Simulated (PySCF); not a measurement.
These 2 structures share the formula C6H6O2. Theory: PySCF, PBE0-D3(BJ)/def2-SVP geometry optimisation, gas phase. One conformer each; no zero-point energy, no entropy. No frequencies were run at this level. Point groups hold within 0.08 Å.

Question: Rank from lowest to highest electronic energy at this level (kcal/mol).
A. `[CH:1]#[C:2][CH2:3][C:4](=[CH2:5])[O:6][CH:7]=[O:8]` with C2–C3–C4–C5 117°, C3–C4–O6–C7 174°, C4–O6–C7–O8 2°
B. `[CH3:1][C:2](=[O:3])[c:4]1[cH:5][cH:6][o:7][cH:8]1` with C1–C2–C4–C5 1°

Answer: B (0.0), A (52.6).

As drawn, the lower has an aromatic ring, which the higher lacks; the higher has a C≡C bond, a C(=O)–O unit and a C=C bond outside aromatic rings, which the lower lacks.

```json
{"SMILES": "CC(=O)c1ccoc1", "E (Eh)": "-381.97141", "E rel (kcal/mol)": "0.0", "dipole (D)": "3.02", "point group": "Cs", "A, B, C (MHz)": "4947, 1544, 1186"}
{"SMILES": "C#CCC(=C)OC=O", "E (Eh)": "-381.88757", "E rel (kcal/mol)": "52.6", "dipole (D)": "1.63", "point group": "C1", "A, B, C (MHz)": "4072, 1272, 1075"}
```

Question: How do the relative energies change in single points at PBE0/pcSseg-1 (no added dispersion term) on the same geometries?

Answer: 
```
       SMILES  PBE0-D3(BJ)/def2-SVP (kcal/mol)  PBE0/pcSseg-1 (kcal/mol)  shift
CC(=O)c1ccoc1                              0.0                       0.0    0.0
C#CCC(=C)OC=O                             52.6                      49.3   -3.3
```

Each column counts from its own lowest isomer. The order is unchanged; the largest shift is 3.3 kcal/mol.

Wall time of the runs with 14 atoms in the input: PBE0/pcSseg-1 NMR shielding (2 runs), 20 to 26 s each; PBE0-D3(BJ)/def2-SVP geometry optimisation (2 runs), 56 s to 2.1 min each. They ran on one thread of Intel Xeon 6975P-C (where recorded). Each time covers all that its run computed. Some hosts were shared, so the times are rough.
